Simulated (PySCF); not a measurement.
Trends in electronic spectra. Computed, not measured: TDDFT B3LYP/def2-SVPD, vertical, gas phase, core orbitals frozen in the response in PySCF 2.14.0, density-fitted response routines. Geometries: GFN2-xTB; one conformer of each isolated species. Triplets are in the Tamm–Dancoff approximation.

Question: Rank by computed S1–T1 gap, highest first.
A. `CC(C1CC1)=O`
B. `C=CP(C)[SiH3]`
C. `C1C[C@@H]2O[C@@H]2C1`
D. `CC[Si@@H]1C[SiH2][C@H]1F`
E. `COC1=C(C)C1`

Answer: B (1.36 eV), E (0.78 eV), A (0.52 eV), D (0.39 eV), C (0.13 eV).

```json
{"SMILES": "C=CP(C)[SiH3]", "S1−T1 (eV)": "1.36", "S1 (eV)": "5.25", "T1 (eV)": "3.89", "S1 mainly": "H→L (87%)", "T1 mainly": "H→L (85%)", "f(S1)": "0.201"}
{"SMILES": "COC1=C(C)C1", "S1−T1 (eV)": "0.78", "S1 (eV)": "5.27", "T1 (eV)": "4.49", "S1 mainly": "H→L (98%)", "T1 mainly": "H→L+2 (93%)", "f(S1)": "0.001"}
{"SMILES": "CC(=O)C1CC1", "S1−T1 (eV)": "0.52", "S1 (eV)": "4.54", "T1 (eV)": "4.02", "S1 mainly": "H→L (99%)", "T1 mainly": "H→L (98%)", "f(S1)": "0.000"}
{"SMILES": "CC[Si@@H]1C[SiH2][C@H]1F", "S1−T1 (eV)": "0.39", "S1 (eV)": "5.61", "T1 (eV)": "5.23", "S1 mainly": "H→L (92%)", "T1 mainly": "H→L (82%)", "f(S1)": "0.008"}
{"SMILES": "C1C[C@@H]2O[C@@H]2C1", "S1−T1 (eV)": "0.13", "S1 (eV)": "7.05", "T1 (eV)": "6.92", "S1 mainly": "H→L (98%)", "T1 mainly": "H→L (97%)", "f(S1)": "0.005"}
```

H and L stand for HOMO and LUMO. For `COC1=C(C)C1` the leading configurations of S1 and T1 differ. Singlets come from full response and triplets from the Tamm–Dancoff approximation.

Timing: 5 timed runs behind this (TDDFT B3LYP/def2-SVPD; inputs of 14 to 18 atoms) took 16 to 86 s of wall time each (median 23 s), on one thread of various Arm Neoverse processors (where recorded). Some hosts were shared, so the times are rough.
